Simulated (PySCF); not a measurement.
Compound: C₂H₁₀OS₂Si₂.
Cartesian coordinates in Å at the GFN2-xTB level; atoms count from 1:
```xyz
17
C2H10OS2Si2 angstrom
C     -3.1297    0.6386   -0.2769
S     -2.4118   -1.0087   -0.5173
C     -1.6170   -1.2032    1.0973
S     -0.2835   -0.0106    1.4389
Si     0.8399   -0.2979   -0.3642
O      2.2801    0.3328   -0.0459
Si     3.8350    0.7410   -0.2751
H     -3.9329    0.5804    0.4523
H     -2.3472    1.3095    0.0670
H     -3.5146    0.9630   -1.2373
H     -2.3624   -1.0787    1.8796
H     -1.2129   -2.2123    1.1171
H      0.2390    0.4623   -1.4493
H      0.9613   -1.7286   -0.6004
H      3.8538    1.7077   -1.3698
H      4.5457   -0.4844   -0.6313
H      4.2502    1.3012    1.0044
```

The calculation used TDDFT CAM-B3LYP/def2-SVPD, vertical, gas phase, core orbitals frozen in the response in PySCF. GFN2-xTB frequencies show an imaginary mode (32i cm⁻¹), so this geometry is no minimum at that level.

Broadening: Gaussians 0.25 eV wide at half height, area fixed by f = 4.319×10⁻⁹ ∫ε dν̃. The cross-section is σ = 3.8235×10⁻²¹ ε cm², given in Mb (10⁻¹⁸ cm²). The width is an assumption, not a result. The curve ends short of the highest state used, and states not computed would add to its high-energy end.

| λ (nm) | σ (Mb) |
| --- | --- |
| 196.2 | 15.07 |
| 198.9 | 12.42 |
| 201.6 | 12.39 |
| 204.2 | 11.56 |
| 206.9 | 7.16 |
| 209.6 | 2.72 |
| 212.2 | 0.68 |
| 214.9 | 0.11 |
| 217.5 | 0.03 |
| 220.2 | 0.06 |
| 222.9 | 0.18 |
| 225.5 | 0.34 |
| 228.2 | 0.45 |
| 230.9 | 0.41 |
| 233.5 | 0.30 |
| 236.2 | 0.18 |
| 238.9 | 0.11 |
| 241.5 | 0.07 |
| 244.2 | 0.04 |
| 246.8 | 0.02 |
| 249.5 | 0.01 |
| 252.2 | 0.00 |
| 254.8 | 0.00 |
| 257.5 | 0.00 |

(1) Locate the maxima and give the states behind the curve.

(2) Coming from long wavelengths, where does ε first pass 100 L mol⁻¹ cm⁻¹?

(3) On this curve, what absorbance would a 10⁻³ mol/L sample give at 222 nm over a 1 cm path?

(4) Does any computed singlet lie in the visible range?

Answers

(1) 229 nm (5.42 eV), ε about 120, made up of S2 (99%); 202 nm (6.13 eV), ε about 3300, made up of S3 (85%) and S4 (12%) (hardly more than a shoulder) (ε in L mol⁻¹ cm⁻¹; maxima over ε = 5, shares over 10%). At its high-energy end, 6.32 eV, the curve is still rising (ε about 3900, from S4 and S5). The states used: S1 5.19 eV (f 0.0002); S2 5.42 eV (f 0.0011); S3 6.09 eV (f 0.027); S4 6.31 eV (f 0.015); S5 6.41 eV (f 0.027); S6 6.71 eV (f 0.013); S7 6.87 eV (f 0.011); S8 6.92 eV (f 0.019).

(2) At about 232 nm (5.35 eV), 0.16 eV above S1.

(3) 222 nm is 5.585 eV, where ε is about 35 L mol⁻¹ cm⁻¹, so A = ε c l ≈ 0.035 (Beer–Lambert, with the gas-phase spectrum and the assumed width).

(4) No computed singlet lies in the visible range (380 to 750 nm); the lowest, at 239 nm, stands 1.93 eV above its violet end (3.26 eV).

One conformer stands for the species.

Cost: the TDDFT CAM-B3LYP/def2-SVPD run behind this (17 atoms in its input) needed 2.2 min on one thread of Arm Neoverse N1, with a peak memory of 1.1 GiB. The host was shared with other jobs.
